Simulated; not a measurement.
Exchange-correlation energy per electron (eV) across the periodic table, ions of charge +2 in their NIST ground configurations, period by period with the f blocks last; some elements are not shown. Calculated with a radial shooting solver on a logarithmic mesh with Libxc functionals: scalar-relativistic Kohn-Sham, r2SCAN, spin-polarised, spherical densities, finite nucleus; open shells are filled with parallel spins first (spin-orbit coupling, left out, can overturn this in heavy ions); meta-GGA in the generalised Kohn-Sham scheme; Fermi nuclear charge, rms radius of each element as measured or else 0.836 A^(1/3) + 0.57 fm.

Be -31.57  B -29.73  C -29.89  N -31.33  O -33.66  F -36.54  Ne -38.39
Mg -43.77  Al -44.84  Si -45.95  P -47.16  S -48.53  Cl -50.03  Ar -51.29
K -52.70  Ca -54.24  Sc -55.52  Ti -56.92  V -58.41  Cr -59.98  Mn -61.63  Fe -63.02  Co -64.50  Ni -66.05  Cu -67.68  Zn -69.37  Ga -70.69  Ge -71.96  As -73.20  Se -74.47  Br -75.76  Kr -76.94
Rb -78.16  Sr -79.42  Zr -81.67  Nb -82.86  Mo -84.08  Tc -85.33  Ru -86.46  Rh -87.64  Pd -88.85  Ag -90.09  Cd -91.36  In -92.43  Sn -93.48  Sb -94.50  Te -95.55  I -96.61  Xe -97.61
Cs -98.63  Ba -99.67  Lu -118.4  Hf -119.6  Ta -120.9  W -122.1  Re -123.3  Os -124.4  Ir -125.6  Pt -126.8  Au -128.0  Hg -129.2  Tl -130.4  Pb -131.5  Bi -132.6  Po -133.7  At -134.8  Rn -135.9
Fr -137.0  Ra -138.1  Lr -156.7  Rf -157.9  Db -159.3  Sg -160.6  Bh -161.9  Hs -163.2
La -100.6  Ce -102.0  Pr -103.2  Nd -104.4  Pm -105.7  Sm -107.0  Eu -108.3  Gd -109.4  Tb -110.7  Dy -112.0  Ho -113.2  Er -114.6  Tm -115.9  Yb -117.2
Ac -139.1  Th -140.3  Pa -141.5  U -142.7  Np -144.0  Pu -145.2  Am -146.5  Cm -147.7  Bk -148.9  Cf -150.2  Es -151.5  Fm -152.8  Md -154.1  No -155.5

Time and hardware: 103 timed runs behind this took 0.08 to 4 s of wall time each (median 0.23 s), on one thread (processor not recorded).
